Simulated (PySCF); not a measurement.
Isomers of C3H7N. All species are isolated molecules in the gas phase. One relaxed conformer stands for each flexible species; it need not be the lowest. Strings in code marks are SMILES.

Method: B3LYP-D3(BJ)/def2-TZVP // PBE0-D4/def2-TZVP (PySCF). All candidates: neutral, multiplicity 1. B3LYP has the VWN-RPA correlation part, as in Gaussian. Delta-SCF ions had no search for a lower state. Excitations are Tamm–Dancoff values on a coarser integration grid. The basis has no diffuse functions, so Rydberg states are missing or too high.

```yaml
vertical ionisation energy (Delta-SCF): 7.95 eV
brightest of the four lowest singlets (TDA): 6.95 eV
HOMO: -5.53 eV
```

### Question
Which member has these values?
(A) `C=CNC` (C–C–N–C torsion 152°)
(B) `C=NCC` (C–N–C–C torsion 122°)
(C) `C/C=C\N`
(D) `NC1CC1`

### Answer
C, `C/C=C\N`. The others give `C=NCC` (C–N–C–C torsion 122°): 9.66 eV, 7.90 eV, -7.10 eV; `C=CNC` (C–C–N–C torsion 152°): 7.92 eV, 6.33 eV, -5.55 eV; `NC1CC1`: 9.24 eV, 7.49 eV, -6.66 eV
